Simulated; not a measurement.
Reactions of AlH5O2SSi, SMILES `[OH][Al]([SH])[O][SiH3]`.

Gas-phase electronic energies from the program, PBE0-D4/def2-TZVP geometries. CCSD(T)/CBS adds triple-zeta CCSD(T) − MP2 to the extrapolated MP2 energy (def2 sets, frozen cores). This one scheme is used for every species. DFT in def2-TZVPP. Elements past krypton have def2 core potentials. For Cd, Ga, Sn outer-core shells are correlated without core-valence functions, which leaves a few kJ/mol of doubt a bond. Scalar relativity is left out up to krypton. Each species was taken in one conformer, which may not be the lowest.

| reaction | PBE0-D4 (kJ/mol) | ωB97M-V (kJ/mol) |
| --- | --- | --- |
| `[OH][Al]([SH])[O][SiH3]` + `[OH][Cd][O][SiH3]` → `[SiH3][O][Cd][O][SiH3]` + `[OH][Al]([OH])[SH]` | 6 | 5 |
| `[OH][Al]([SH])[O][SiH3]` + `CN[Si](O)(F)Cl` → `C[NH][Al]([OH])[SH]` + `O[Si](F)(Cl)O[SiH3]` | 18 | 18 |
| `[OH][Al]([SH])[O][SiH3]` + `[F][SnH3]` → `[F][Al]([SH])[O][SiH3]` + `[OH][SnH3]` | -5 | -5 |
| `[OH][Al]([SH])[O][SiH3]` + `OB(O)Cl` → `[OH][Al]([OH])[O][SiH3]` + `OB(S)Cl` | 44 | 42 |
| `[OH][Al]([SH])[O][SiH3]` + H₂O → `[OH][Al]([OH])[SH]` + silanol | 26 | 25 |
| `[OH][Al]([SH])[O][SiH3]` + `[CH3][GaH][NH2]` → `[CH3][Al]([OH])[SH]` + `[NH2][GaH][O][SiH3]` | 61 | 63 |
| `[OH][Al]([SH])[O][SiH3]` + `NB([SiH3])CF` → `[NH2][Al]([SH])[O][SiH3]` + `OB([SiH3])CF` | 56 | 55 |
| `[OH][Al]([SH])[O][SiH3]` + `CC[BH][AlH2]` → `C[CH2][Al]([OH])[SH]` + `[AlH2][BH]O[SiH3]` | 34 | 35 |
| `[OH][Al]([SH])[O][SiH3]` + silanol → disiloxane + `[OH][Al]([OH])[SH]` | 8 | 7 |
| `[OH][Al]([SH])[O][SiH3]` + `COB(O)S` → `[OH][Al]([OH])[SH]` + `COB(S)O[SiH3]` | 25 | 25 |

Problem. Give the CCSD(T)/CBS values in the same order. (An estimate is asked.)

Solution. The program gave: 6, 16, -10, 39, 29, 67, 57, 38, 7, 24 kJ/mol.

Largest T1 diagnostic: 0.016, for `[OH][Cd][O][SiH3]`.

Wall-clock times of runs on species here (3 to 13 atoms): PBE0-D4/def2-TZVPP single point (27 runs), 0.2 to 10 s each on 2 to 4 threads, plus one NVIDIA H100 GPU for 4 of the runs; PBE0-D4/def2-TZVP vibrational analysis (19 runs), 0.8 s to 10 min each on 2 to 4 threads, plus one NVIDIA H100 GPU for 2 of the runs. They ran on various AMD EPYC, Arm Neoverse and Intel Xeon processors (where recorded). Some hosts and some GPUs were shared, and the program was a development build.
